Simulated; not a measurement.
`COB1OC=C1F`, relaxed with RKS PBE0-D4/def2-TZVP from a PBE-D4/def2-SVP geometry. The force threshold is 0.005 eV/Å; the program also tests the step.

The species carries charge 0 and has multiplicity 1.

Start:

```xyz
11

C    -0.967    1.653    0.861
O    -0.935    0.780   -0.271
B    -0.031   -0.200   -0.362
O     0.993   -0.553    0.567
C     1.304   -1.626   -0.355
C     0.391   -1.387   -1.322
F     0.102   -1.999   -2.467
H    -0.924    2.700    0.502
H    -1.923    1.504    1.402
H    -0.120    1.462    1.552
H     2.110   -2.334   -0.107
```

| step | energy (eV) | largest force (eV/Å) | largest move (Å) |
| --- | --- | --- | --- |
| 1 | -10656.0804 | 0.805 | 0.000 |
| 2 | -10656.1317 | 0.244 | 0.027 |
| 3 | -10656.1364 | 0.071 | 0.017 |
| 4 | -10656.1364 | 0.070 | 0.006 |
| 5 (rejected) | -10656.1362 | 0.079 | 0.013 |
| 6 | -10656.1370 | 0.015 | 0.006 |
| 7 | -10656.1370 | 0.012 | 0.006 |
| 8 | -10656.1371 | 0.020 | 0.013 |
| 9 (rejected) | -10655.8403 | 2.716 | 0.092 |
| 10 | -10656.1372 | 0.009 | 0.012 |
| 11 | -10656.1372 | 0.007 | 0.008 |
| 12 | -10656.1372 | 0.008 | 0.013 |
| 13 (rejected) | -10656.1372 | 0.026 | 0.022 |
| 14 | -10656.1373 | 0.005 | 0.011 |
| 15 | -10656.1373 | 0.009 | 0.007 |
| 16 | -10656.1373 | 0.003 | 0.001 |

End:

```xyz
11

C    -0.962    1.641    0.860
O    -0.947    0.757   -0.254
B    -0.052   -0.214   -0.344
O     0.987   -0.555    0.562
C     1.305   -1.600   -0.364
C     0.377   -1.388   -1.291
F     0.097   -1.995   -2.430
H    -0.831    2.659    0.492
H    -1.934    1.560    1.350
H    -0.170    1.401    1.571
H     2.131   -2.267   -0.153
```

Run time 39 s (4 threads of a server CPU on a shared host); peak host memory 0.74 GiB.
